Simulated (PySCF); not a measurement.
Ionisation energy of Pu⁺ by level of theory

Pu⁺ [Rn] 5f6 7s1 (8F) → Pu²⁺ [Rn] 5f6 (7F), as a difference of total energies. Computed with PySCF 2.14 in cc-pVDZ-X2C, with the spin-free X2C one-electron Hamiltonian (Gaussian nucleus). Correlated levels: valence: [Xe] 4f14 5d10 frozen; valence and next inner shell: [Kr] 4d10 4f14 frozen. The calculations carry no spin-orbit coupling.

```json
{"method": "UHF", "ionisation energy (eV)": "10.727"}
{"method": "LDA", "ionisation energy (eV)": "12.216"}
{"method": "PBE", "ionisation energy (eV)": "11.985"}
{"method": "PBE0", "ionisation energy (eV)": "11.725"}
{"method": "r2SCAN", "ionisation energy (eV)": "11.711"}
{"method": "MP2 (valence)", "ionisation energy (eV)": "11.608"}
{"method": "SCS-MP2 (valence)", "ionisation energy (eV)": "11.315"}
{"method": "MP2 (valence and next inner shell)", "ionisation energy (eV)": "11.716"}
{"method": "SCS-MP2 (valence and next inner shell)", "ionisation energy (eV)": "11.419"}
```

How much does correlation contribute at MP2 (valence and next inner shell)?

11.716 − (10.727) = 0.989 eV, measured against UHF.

A first-order spin-orbit estimate (lowest level to lowest level, LS coupling) adds -0.026 eV.

Errors of the correlated levels include the incompleteness of this basis and the frozen core.

For comparison: 11.5 ± 0.4 eV (semi-empirical (NIST evaluation); NIST Atomic Spectra Database, ionization energies).
